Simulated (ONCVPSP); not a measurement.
**LDA (Perdew-Wang 92) ONCV dataset for W (Z = 74), fully relativistic all-electron reference.**

| Quantity | Value |
| --- | --- |
| Element | W (Z = 74) |
| Generator | ONCVPSP 4.0.1 |
| Type | optimised norm-conserving Vanderbilt (ONCV) |
| Functional | LDA (Perdew-Wang 92) |
| Relativity | fully relativistic |
| Frozen core | [Kr] 4d10 4f14 |
| Valence charge | 14 |
| Reference configuration | 5s2 5p6 5d4 (charge +2) |
| Partial waves | 5s: rc 1.00 bohr, ncon 4, nbas 8, qcut 7 1/bohr, 2 projectors, debl 1.3 Ha; 5p: rc 1.40 bohr, ncon 4, nbas 8, qcut 4.9 1/bohr, 3 projectors, debl 2.5 Ha; 5d: rc 2.50 bohr, ncon 3, nbas 7, qcut 7.6 1/bohr, 2 projectors, debl 3.4 Ha |
| Local potential | polynomial inside 0.85 bohr (lpopt 3, dvloc0 2 Ha) |
| Core correction | polynomial model core, fcfact 0.55 |

Open shells are filled in proportion to 2j + 1.

All-electron outer shells of the reference configuration (LDA (PZ), scalar-relativistic, ld1.x):

```tsv
shell	level (eV)	outermost node (bohr)	outermost maximum (bohr)
5p	-59.58	0.57	1.09
4f	-49.69	–	0.43
5d	-20.20	0.63	1.49
```

Is a potential produced?

No. ONCVPSP 4.0.1 stopped with "ERROR pspot: first pseudo wave function has node, program will stop": the optimised pseudo-wave of the first projector has a node, so the radial equation cannot be inverted for a potential. It happened in the s channel.

Run time: the ONCVPSP run behind this lasted 0.29 s of wall time on one thread (processor not recorded).
